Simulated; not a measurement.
Co, configuration [Ar] 3d7 4s2. All-electron calculation, scalar-relativistic Kohn-Sham, PBE, spin-polarised, spherical densities, finite nucleus; open shells are filled with parallel spins first; Fermi nuclear charge, rms radius 3.7875 fm. Program: a radial shooting solver on a logarithmic mesh with Libxc functionals.

Unscreened Slater integrals over Kohn-Sham orbitals (hartree). They are taken over the spin-up orbitals. Empty in this configuration: 4p.

integral       value
F0(4s,4s)    0.31883
F0(4s,3d)    0.40825
G2(4s,3d)   0.048213
F0(4s,3p)    0.41779
G1(4s,3p)   0.021430
F0(4s,4p)    0.25080
G1(4s,4p)    0.14530
F0(3d,3d)    0.89860
F2(3d,3d)    0.40650
F4(3d,3d)    0.25124
F0(3d,3p)    0.99096
F2(3d,3p)    0.46109
G1(3d,3p)    0.57074
G3(3d,3p)    0.34432
F0(3d,4p)    0.28675
F2(3d,4p)   0.048299
G1(3d,4p)   0.021268
G3(3d,4p)   0.016249
F0(3p,3p)     1.1104
F2(3p,3p)    0.55443
F0(3p,4p)    0.29030
F2(3p,4p)   0.034985
G0(3p,4p)  0.0074051
G2(3p,4p)  0.0082907
F0(4p,4p)    0.21280
F2(4p,4p)    0.10495

Derived for the open shells (J is the average intra-shell exchange parameter used in DFT+U). 3d: Racah B = F2/49 - 5 F4/441 = 0.005447 hartree, C = 35 F4/441 = 0.01994 hartree, C/B = 3.66, F4/F2 = 0.618, J = (F2 + F4)/14 = 0.04698 hartree.

Cost: the calculation behind this took 0.26 s (wall time) on one thread (processor not recorded).
